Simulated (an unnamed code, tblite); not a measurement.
Cost and result up the ladder for TiBr4 (5 atoms). Total charge 0; singlet. Geometry: PBE0-D4/def2-SVP.

```csv
atom,x (Å),y (Å),z (Å)
Ti1,0.000,0.000,0.000
Br2,-2.147,-0.457,0.707
Br3,-0.026,1.829,-1.405
Br4,0.842,-1.826,-1.130
Br5,1.331,0.453,1.828
```

The unnamed code on 2 threads of AMD EPYC 7R13 on a shared host; xTB runs through tblite. Times are rough, summed over both states, and most runs start from the orbitals of an earlier one. CAM-B3LYP-D4/def2-TZVP serves as the yardstick here, not as an exact answer. The other state is a doublet.

The xTB rows come from tblite. HOMO above LUMO, or a gap near zero within one spin, warns that the state may not be the lowest or that an electron is smeared out.

Raw xTB energies of ions are shifted by several eV.

```
                               level  functions  wall time  vertical IE (eV)  difference from CAM-B3LYP-D4/def2-TZVP (eV)                                     remarks
                            GFN2-xTB         45          –             14.84                                         4.09                                           –
                            GFN1-xTB         45          –             15.13                                         4.39                                           –
                    PBE-D4/def2-TZVP        237       18 s              9.95                                        -0.79  gap within one spin near zero (+1 doublet)
                   PBE0-D4/def2-TZVP        237       82 s             10.47                                        -0.28                                           –
CAM-B3LYP-D4/def2-TZVP (with forces)        237    1.8 min             10.74                                         0.00                                           –
```
